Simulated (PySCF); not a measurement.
Constitutional and geometric isomers with formula CH3BN2. Gas-phase values, no solvent. One relaxed conformer stands for each flexible species; it need not be the lowest. Strings in code marks are SMILES.

These are PySCF with r2SCAN-D4/def2-TZVP values and carry that method's errors. Delta-SCF ions had no search for a lower state. Excitations are Tamm–Dancoff values on a coarser integration grid. The basis has no diffuse functions, so Rydberg states are missing or too high.

```json
[
 {"species": "`[H]/N=C\\B=N`", "S1–T1 gap (TDA) (eV)": "1.05", "LUMO (eV)": "-2.57", "T1 excitation (TDA) (eV)": "3.47", "vertical ionisation energy (Delta-SCF) (eV)": "10.13", "S1 oscillator strength": "0.001"},
 {"species": "`BNC#N`", "S1–T1 gap (TDA) (eV)": "1.40", "LUMO (eV)": "-1.97", "T1 excitation (TDA) (eV)": "4.94", "vertical ionisation energy (Delta-SCF) (eV)": "11.01", "S1 oscillator strength": "0.200"},
 {"species": "`B(C#N)N`", "S1–T1 gap (TDA) (eV)": "1.29", "LUMO (eV)": "-2.21", "T1 excitation (TDA) (eV)": "4.92", "vertical ionisation energy (Delta-SCF) (eV)": "11.29", "S1 oscillator strength": "0.002"},
 {"species": "`BN=C=N`", "S1–T1 gap (TDA) (eV)": "0.43", "LUMO (eV)": "-2.09", "T1 excitation (TDA) (eV)": "4.47", "vertical ionisation energy (Delta-SCF) (eV)": "10.02", "S1 oscillator strength": "0.001"}
]
```
